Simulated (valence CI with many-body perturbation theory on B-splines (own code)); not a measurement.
**Sg XLIV: key properties**

Calculated by relativistic CI+MBPT: three valence electrons over a frozen Dirac-Fock core [Kr] 4d10 4f14, radial functions for each j: 11 s, 11 p, 9 d, 7 f, 5 g, 2 h, 1 i, with the one-electron correlation potential Σ1, the two-electron term Σ2, the three-electron term Σ3, Breit, model QED; selected CI, second order for the rest (own B-spline code, finite nucleus).

No measured spectrum was set against this ion. As an estimate, large intervals hold to a few tenths of a per cent, small ones and those within an open d or f shell to about a per cent. The list stops below the first excitations out of the core. The start configuration was taken from a lighter ion of the sequence.

Levels are named by their leading jj configuration (3d3/2^4 stands for four electrons in 3d with j = 3/2), which in mixed levels can hold well under half, so a name can repeat and another be missing.

Rates and lifetimes use the calculated energies. Strong lines usually hold to 10 to 20 %, long lifetimes can be off by a factor of two.

What is the ground level?

(5s^2 5p1/2) J=1/2, composition 100 % 5s2.5p 2P°, g = 0.659.

Among levels below 325.66 eV, which E1 lines absorb most strongly from the ground level?

to (5s 5p1/2 5p3/2) J=3/2 at 4.253 nm, f = 0.879; to (5s 5p1/2 5p3/2) J=1/2 at 4.243 nm, f = 0.661; to (5s 5p1/2^2) J=1/2 at 12.53 nm, f = 0.127.

Name the longest-lived excited levels whose lifetime is computed, and their main decay.

(5s^2 5p3/2) J=3/2 at 188.15 eV lives 9.04 ns, mostly by E1 to (5s 5p1/2^2) J=1/2.

What is the ionisation energy?

1859.8 eV.

Where does the other parity begin?

At (5s 5p1/2^2) J=1/2, 98.92 eV.

How well does LS coupling describe the low levels?

Among the lowest 7 levels the leading LS term, summed over configurations, holds 76 % on average. For single configurations the figures are 75 % in LS and 99 % in jj coupling. Terms mix most in the J = 1/2 level at 98.92 eV, where the leading one holds 50 %.

Time and hardware: the calculation behind this took 86 s (wall time) on one thread of Arm Neoverse V1. The host was shared, so the time is rough.
